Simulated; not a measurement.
BGaH₄SSe, SMILES `[SH][GaH][BH][SeH]`. The species carries charge 0 and has multiplicity 1.

```xyz
8

S     0.374   -0.283   -2.534
Ga   -0.011    0.844   -0.671
B     0.242   -0.200    1.105
Se   -1.035   -1.508    1.611
H     0.132    0.750   -3.357
H    -0.426    2.340   -0.882
H     1.167   -0.012    1.835
H    -0.442   -1.931    2.893
```

Task: What are the harmonic wavenumbers in cm⁻¹ at PBE0-D4/def2-TZVP (finite differences of forces, unscaled)? (An estimate is asked.)

Result: Computed: 24, 99, 124, 288, 382, 399, 448, 490, 579, 697, 729, 734, 762, 973, 1967, 2402, 2643, 2718.

Task: Is this a minimum?

Result: Yes, all 18 modes are real.

Task: Give the ideal-gas thermochemistry at 298.15 K and 1 bar (rigid rotor, harmonic oscillator; point group C1, symmetry number 1).

Result: Zero-point energy 98.4 kJ/mol; H(298) − E = 120.2 kJ/mol; entropy 378.5 J/(mol·K), of which translation 174.7, rotation 122.5, vibration 81.3; G(298) − E = 7.3 kJ/mol. Modes under 100 cm⁻¹ are hindered rotations or soft bends, so the harmonic entropy is rough.

Task: And at 400, 500, 600, 800 and 1000 K?

Result: 
| T (K) | H − E (kJ/mol) | S (J/mol/K) | G − E (kJ/mol) |
| --- | --- | --- | --- |
| 400 | 131.9 | 412.3 | -33.0 |
| 500 | 144.6 | 440.6 | -75.7 |
| 600 | 158.1 | 465.2 | -121.0 |
| 800 | 187.0 | 506.6 | -218.3 |
| 1000 | 217.7 | 540.8 | -323.1 |

Task: Rotational constants (cm⁻¹)?

Result: 0.157, 0.02521, 0.02244.

Wall-clock times of runs on this molecule (8 atoms): PBE0-D4/def2-TZVP relaxation, 77 s; PBE0-D4/def2-TZVP vibrational analysis, 2.6 min. They ran on 4 threads of Arm Neoverse V2. The hosts were shared, and the program was a development build.
